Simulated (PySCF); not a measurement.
C4H9AlO. Atoms are numbered in the order given.

```xyz
15

Al     0.0509     0.0646     0.6736
C      1.1911    -1.0191    -0.5208
C      0.0454    -0.8981    -1.4474
C     -0.3608     0.2382    -2.0630
H      1.4431    -2.0484    -0.2459
H      2.0778    -0.4455    -0.8274
H     -0.6325    -1.7607    -1.4941
H      0.2577     1.1422    -2.0747
H     -1.2939     0.2679    -2.6297
C      0.3219     1.9863     0.8921
H      1.0327     2.3913     0.1543
H      0.7310     2.2046     1.8933
H     -0.6182     2.5533     0.7974
O     -1.1269    -0.8207     1.5547
H     -1.8306    -0.4214     2.0677
```

Coordinates come from a PBE0-D3(BJ)/def2-SVP optimisation. One conformer was computed; it need not be the lowest.

Vertical ionisation energy (IE) and electron affinity (EA) in eV. Rows of orbital energies are one-electron estimates. Where ΔSCF, EOM or ADC give a negative EA the extra electron is unbound and the value depends on the basis.

| level | IE | EA |
|---|---|---|
| −ε(HOMO), −ε(LUMO), HF/def2-TZVP (PySCF) | 8.95 | -2.68 |
| −ε(HOMO), −ε(LUMO), PBE/def2-TZVP (PySCF) | (withheld) | (withheld) |

Task: Complete the blanks. (An estimate is asked for; the answer gives what the named calculation found.)

Result: 
- −ε(HOMO), −ε(LUMO), PBE/def2-TZVP (PySCF), IE: 5.57
- −ε(HOMO), −ε(LUMO), PBE/def2-TZVP (PySCF), EA: 1.25
